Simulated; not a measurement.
All-electron atom: neutral terbium in [Kr] 4d10 4f9 5s2 5p5 6s2 5d1 (not the ground configuration).

All-electron calculation, scalar-relativistic Kohn-Sham, TASK exchange with Perdew-Wang LDA correlation, spin-polarised, spherical densities, finite nucleus; open shells are filled with parallel spins first (spin-orbit coupling, left out, can overturn this in heavy ions); meta-GGA in the generalised Kohn-Sham scheme; Fermi nuclear charge, rms radius 5.06 fm. Program: a radial shooting solver on a logarithmic mesh with Libxc functionals.

Energy parts (eV):
| part | energy |
|---|---|
| total | -318552.93 |
| kinetic | 342779.87 |
| electron-nucleus | -778398.05 |
| Hartree | 123981.51 |
| exchange-correlation | -6916.26 |

Orbitals (lengths in bohr, moments of r in powers of bohr; <r^-3> diverges for s and p1/2; r(max) is where P^2 peaks):
orbital,occ.,eigenvalue (eV),<r^4>,r(max),<r^2>,<r^-3>
1s up,1,-51935.82,1.067e-06,0.01365,0.0006326,-
1s down,1,-51935.72,1.067e-06,0.01365,0.0006326,-
2s up,1,-8640.407,0.0001689,0.07752,0.009905,-
2s down,1,-8640.295,0.0001689,0.07752,0.009905,-
2p up,3,-7677.242,0.0001267,0.06280,0.008000,12090
2p down,3,-7677.103,0.0001267,0.06280,0.008000,12090
3s up,1,-1928.666,0.006505,0.2199,0.06561,-
3s down,1,-1925.834,0.006481,0.2198,0.06549,-
3p up,3,-1630.531,0.006834,0.2158,0.06584,2565
3p down,3,-1627.661,0.006803,0.2157,0.06569,2572
3d up,5,-1240.569,0.005438,0.1765,0.05523,343.3
3d down,5,-1238.306,0.005401,0.1764,0.05505,344.2
4s up,1,-391.3136,0.1620,0.5056,0.3332,-
4s down,1,-385.3375,0.1623,0.5056,0.3334,-
4p up,3,-292.5469,0.2134,0.5278,0.3768,572.3
4p down,3,-286.5341,0.2137,0.5278,0.3770,570.7
4d up,5,-156.1595,0.3397,0.5478,0.4547,64.04
4d down,5,-149.8977,0.3420,0.5476,0.4553,63.86
5s up,1,-55.2038,5.745,1.179,1.958,-
5s down,1,-50.4614,6.047,1.192,2.010,-
5p up,3,-30.8027,11.56,1.334,2.695,79.26
5p down,2,-26.5316,12.39,1.352,2.776,75.36
4f up,7,-7.9582,3.060,0.5556,0.9900,8.507
6s up,1,-5.0382,429.6,3.363,16.76,-
6s down,1,-3.8022,742.1,3.763,21.96,-
5d up,1,-2.8583,159.5,1.848,8.607,3.597
4f down,2,-1.5185,6.566,0.5573,1.178,8.221

The highest occupied level is 4f down at -1.518 eV. Summed over all electrons, <r^2> = 82.84 bohr^2, which gives a Langevin (diamagnetic) susceptibility term of -65.6 x 10^-6 cm^3/mol. The electron density at the nucleus is 7.225e+05 e/bohr^3 (large components only).

Run on one thread of a shared host, so times are rough (Intel(R) Xeon(R) Platinum 8488C): 0.74 s of CPU time, 0.81 s wall, 33 iterations on 2440 mesh points.

Empty levels of this run are not shown, since the potential may be unsettled where no density lies.
